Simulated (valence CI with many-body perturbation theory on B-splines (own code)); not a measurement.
**Mc CXI: calculated level list**

Calculated by valence CI with perturbative core correlation (CI+MBPT): three valence electrons over a frozen Dirac-Fock core [He], radial functions for each j: 11 s, 11 p, 10 d, 8 f, 5 g, 2 h, with the one-electron correlation potential Σ1, the two-electron term Σ2, the three-electron term Σ3, Breit, model QED; selected CI, second order for the rest, scaled by the run's own slope (own B-spline code, finite nucleus).

The last digits are not significant, and no measured levels were compared; by estimate large intervals hold to a few tenths of a per cent, small ones and those within an open d or f shell to about a per cent. The start configuration was taken from a lighter ion of the sequence.

Levels 91 to 135 of 226, with energies above the lowest level, (2s^2 2p1/2) J=1/2. "Leading %" is the weight of the configuration and term that name the level; weights of strongly mixed levels are sums over their largest components and can fall short, so below about 35 % the name and the second component can differ from the true leading terms, or belong to a minority configuration. In the jj column 3d3/2^4 stands for four electrons in 3d with j = 3/2. Lifetimes count E1, E2, E3, M1 and M2 decay at the calculated energies, and are blank where another channel may lead or the interval is too uncertain; long ones can be off by a factor of two.

| No. | Configuration | Term | J | E (× 10³ cm⁻¹) | Leading % | Leading jj | Lifetime |
| --- | --- | --- | --- | --- | --- | --- | --- |
| 91 | 2p²3s | ⁴P | 3/2 | 385370 | 88 | 2p1/2 2p3/2 3s (99 %) | 349 as |
| 92 | 2p²3s | ²D | 5/2 | 385420 | 66 | 2p1/2 2p3/2 3s (99 %) | 334 as |
| 93 | 2p²4f | ²F° | 7/2 | 385550 | 39 | 2p1/2^2 4f7/2 (97 %) | 456 as |
| 94 | 2p²3s | ²P | 1/2 | 385570 | 63 | 2p1/2 2p3/2 3s (94 %) | 204 as |
| 95 | 2p²3s | ²D | 3/2 | 385590 | 60 | 2p1/2 2p3/2 3s (97 %) | 214 as |
| 96 | 2p²3p | ⁴P° | 1/2 | 385880 | 50 | 2p1/2 2p3/2 3p1/2 (100 %) | 122 as |
| 97 | 2p²3p | ⁴D° | 3/2 | 385880 | 51 | 2p1/2 2p3/2 3p1/2 (100 %) | 122 as |
| 98 | 2p²3p | ²F° | 5/2 | 385890 | 51 | 2p1/2 2p3/2 3p1/2 (100 %) | 122 as |
| 99 | 2p²3p | ²P° | 3/2 | 387110 | 44 | 2p1/2 2p3/2 3p1/2 (99 %) | 120 as |
| 100 | 2s²5s | ²S | 1/2 | 401270 | 97 | 2s^2 5s (97 %) | 886 as |
| 101 | 2s²5p | ²P° | 1/2 | 401450 | 97 | 2s^2 5p1/2 (97 %) | 1.18 fs |
| 102 | 2s2p5s | ⁴P° | 1/2 | 403110 | 76 | 2s 2p1/2 5s (100 %) | 925 as |
| 103 | 2s2p5p | ⁴D | 1/2 | 403260 | 66 | 2s 2p1/2 5p1/2 (100 %) | 774 as |
| 104 | 2s2p5s | ⁴P° | 3/2 | 403390 | 56 | 2s 2p1/2 5s (100 %) | 901 as |
| 105 | 2s2p5s | ²P° | 1/2 | 403460 | 87 | 2s 2p1/2 5s (100 %) | 955 as |
| 106 | 2s2p5p | ⁴D | 3/2 | 403530 | 38 | 2s 2p1/2 5p1/2 (100 %) | 611 as |
| 107 | 2s2p5p | ⁴P | 1/2 | 403650 | 40 | 2s 2p1/2 5p1/2 (100 %) | 863 as |
| 108 | 2p²5s | ⁴P | 1/2 | 407280 | 43 | 2p1/2^2 5s (97 %) | 961 as |
| 109 | 2p²5p | ²P° | 1/2 | 407410 | 48 | 2p1/2^2 5p1/2 (97 %) | 482 as |
| 110 | 2s²5p | ²P° | 3/2 | 407990 | 97 | 2s^2 5p3/2 (97 %) | 4.36 fs |
| 111 | 2s²5d | ²D | 3/2 | 408120 | 97 | 2s^2 5d3/2 (97 %) | 348 as |
| 112 | 2s²5d | ²D | 5/2 | 409510 | 97 | 2s^2 5d5/2 (97 %) | 444 as |
| 113 | 2s²5f | ²F° | 5/2 | 409560 | 97 | 2s^2 5f5/2 (97 %) | 817 as |
| 114 | 2s2p5p | ⁴P | 3/2 | 409820 | 30 | 2s 2p1/2 5p3/2 (100 %) | 2.41 fs |
| 115 | 2s2p5d | ⁴F° | 3/2 | 409930 | 55 | 2s 2p1/2 5d3/2 (100 %) | 632 as |
| 116 | 2s2p5p | ²D | 5/2 | 410110 | 44 | 2s 2p1/2 5p3/2 (100 %) | 4.62 fs |
| 117 | 2s2p5p | ²D | 3/2 | 410120 | 38 | 2s 2p1/2 5p3/2 (100 %) | 1.66 fs |
| 118 | 2s2p5p | ²P | 1/2 | 410120 | 45 | 2s 2p1/2 5p3/2 (100 %) | 1.22 fs |
| 119 | 2s²5f | ²F° | 7/2 | 410190 | 97 | 2s^2 5f7/2 (97 %) | 877 as |
| 120 | 2s²5g | ²G | 7/2 | 410200 | 97 | 2s^2 5g7/2 (97 %) | 1.45 fs |
| 121 | 2s2p5d | ²F° | 5/2 | 410210 | 40 | 2s 2p1/2 5d3/2 (100 %) | 1.22 fs |
| 122 | 2s2p5d | ²D° | 3/2 | 410240 | 29 | 2s 2p1/2 5d3/2 (100 %) | 351 as |
| 123 | 2s2p5d | ⁴D° | 1/2 | 410250 | 51 | 2s 2p1/2 5d3/2 (100 %) | 283 as |
| 124 | 2s²5g | ²G | 9/2 | 410570 | 97 | 2s^2 5g9/2 (97 %) | 1.50 fs |
| 125 | 2s2p5d | ⁴D° | 5/2 | 411330 | 27 | 2s 2p1/2 5d5/2 (100 %) | 461 as |
| 126 | 2s2p5f | ⁴G | 5/2 | 411370 | 42 | 2s 2p1/2 5f5/2 (100 %) | 822 as |
| 127 | 2s2p5d | ²F° | 7/2 | 411610 | 44 | 2s 2p1/2 5d5/2 (100 %) | 489 as |
| 128 | 2s2p5d | ²F° | 5/2 | 411630 | 32 | 2s 2p1/2 5d5/2 (100 %) | 455 as |
| 129 | 2s2p5d | ²P° | 3/2 | 411630 | 40 | 2s 2p1/2 5d5/2 (100 %) | 441 as |
| 130 | 2s2p5f | ²G | 7/2 | 411650 | 42 | 2s 2p1/2 5f5/2 (100 %) | 852 as |
| 131 | 2s2p5f | ⁴G | 5/2 | 411670 | 32 | 2s 2p1/2 5f5/2 (100 %) | 811 as |
| 132 | 2s2p5f | ⁴F | 3/2 | 411670 | 45 | 2s 2p1/2 5f5/2 (100 %) | 788 as |
| 133 | 2s2p5f | ⁴F | 7/2 | 412000 | 25 | 2s 2p1/2 5f7/2 (100 %) | 870 as |
| 134 | 2s2p5g | ⁴H° | 7/2 | 412010 | 41 | 2s 2p1/2 5g7/2 (100 %) | 1.44 fs |
| 135 | 2s2p5f | ²G | 9/2 | 412290 | 44 | 2s 2p1/2 5f7/2 (100 %) | 873 as |

Time and hardware: the calculation behind this took 1.8 min of wall time on one thread of AMD EPYC 7R43 (Zen 3). The host was shared with other jobs.
